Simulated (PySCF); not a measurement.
## Bond curve of RaS

Set-up: PySCF, spin-free X2C with a Gaussian nucleus, basis sets Ra cc-pVTZ-X2C, S cc-pVTZ-DK. Energies in eV from Ra + S in their ground configurations at the same level. State: singlet, closed shell.

```tsv
R (Å)	PBEsol
2.248	-3.014
2.353	-3.694
2.457	-4.062
2.536	-4.189
2.614	-4.219
2.692	-4.175
2.797	-4.034
2.928	-3.770
3.084	-3.380
3.294	-2.821
```

Problem. Put a parabola through the three lowest points of the PBEsol curve and estimate Re, k and ωe (reduced mass 28.01 u; 1 eV/Å² = 0.16022 mdyn/Å; ωe = 1302.8·√(k/μ) cm⁻¹).

Solution. Through R = 2.536, 2.614, 2.692 Å the second-order coefficient is 6.08 eV/Å², so Re ≈ 2.607 Å, k ≈ 1.95 mdyn/Å and ωe ≈ 344 cm⁻¹. A polynomial fit of higher order to the unrounded PBEsol energies gives Re = 2.604 Å, k = 1.97 mdyn/Å, ωe = 346 cm⁻¹; anharmonicity and rounding make the difference.

The higher-order fit for each curve: PBEsol: Re = 2.604 Å, ωe = 346 cm⁻¹, De = 4.22 eV.

Spin–orbit coupling is left out, which matters for elements this heavy, above all for dissociation energies.
